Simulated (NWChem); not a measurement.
System: C3H4O3; SMILES CC1OC(=O)O1

The following NWChem deck was run.

```
start job
memory heap 200 mb stack 900 mb global 1100 mb
geometry units angstroms noautosym nocenter noautoz
  C     -0.496425     2.007112     0.000000
  C      0.453158     0.853965     0.000000
  O      0.203386    -0.124699     1.009757
  C     -0.011135    -1.010223     0.000000
  O     -0.283989    -2.154925     0.000000
  O      0.203386    -0.124699    -1.009757
  H     -0.328674     2.627106    -0.892304
  H     -1.534073     1.645889     0.000000
  H     -0.328674     2.627106     0.892304
  H      1.514172     1.153457     0.000000
end
basis spherical
  * library 6-311g**
end
dft
  xc b3lyp
  iterations 150
end
property
  shielding 8 1 2 3 4 5 7 8 10
  efieldgrad
end
task dft property
```

All runs use the structure optimised with PBE0/def2-SVP. B3LYP is NWChem's, with the RPA form of VWN correlation.

GIAO values for the isolated, static molecule; σ is the absolute isotropic shielding, δ = σ(reference) − σ with the isolated reference molecule computed at the same levels (13C: tetramethylsilane, 1H: tetramethylsilane, 17O: water).

Atoms are numbered as in the input.

Task: What results follow from this input? (B3LYP/6-311G** (spherical d), GIAO.) Quantities: δ C1 (ppm); δ C2 (ppm); δ O3 (ppm); δ C4 (ppm); δ O5 (ppm); δ H7 (rotor mean) (ppm); δ H10 (ppm).

Result: 
```json
{
 "δ C1 (ppm)": "21.5",
 "δ C2 (ppm)": "96.2",
 "δ O3 (ppm)": "256.4",
 "δ C4 (ppm)": "148.6",
 "δ O5 (ppm)": "315.3",
 "δ H7 (rotor mean) (ppm)": "1.51",
 "δ H10 (ppm)": "5.43"
}
```
